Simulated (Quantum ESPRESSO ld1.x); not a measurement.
The numbers below are computed, except where a source is named.
Species: Rh2+. Configuration: [Kr] 4d6.75 5p0.25 (fractional occupations, a model configuration).

Code: ld1.x of Quantum ESPRESSO 7.5. Model: scalar-relativistic Kohn-Sham, revPBE, spin-unpolarised, spherical densities, point nucleus.

Energy parts (Ry):
total: -9566.471
kinetic: 9907.875
electron-nucleus: -23021.057
Hartree: 3822.821
exchange-correlation: -276.110

Orbitals (lengths in bohr, moments of r in powers of bohr; <r^-3> diverges for s and p1/2; r(max) is where P^2 peaks):
| orbital | occ. | eigenvalue (Ry) | <r^-3> | r(max) |
|---|---|---|---|---|
| 1s | 2 | -1695.07 | - | 0.02117 |
| 2s | 2 | -247.173 | - | 0.1198 |
| 2p | 6 | -221.663 | 3244 | 0.09577 |
| 3s | 2 | -45.5407 | - | 0.3514 |
| 3p | 6 | -37.1552 | 564.8 | 0.3447 |
| 3d | 10 | -23.7583 | 76.52 | 0.2915 |
| 4s | 2 | -7.70604 | - | 0.8810 |
| 4p | 6 | -5.33505 | 89.63 | 0.9430 |
| 4d | 6.75 | -1.97401 | 7.234 | 1.125 |
| 5p | 0.25 | -1.04159 | 8.647 | 2.815 |

The highest occupied level is 5p at -14.171 eV. Summed over all electrons, <r^2> = 32.64 bohr^2, which gives a Langevin (diamagnetic) susceptibility term of -25.8 x 10^-6 cm^3/mol. The density falls to 0.001 e/bohr^3 at r = 3.60 bohr.

Run time: the calculation behind this took 0.64 s of wall time on one thread (processor not recorded).
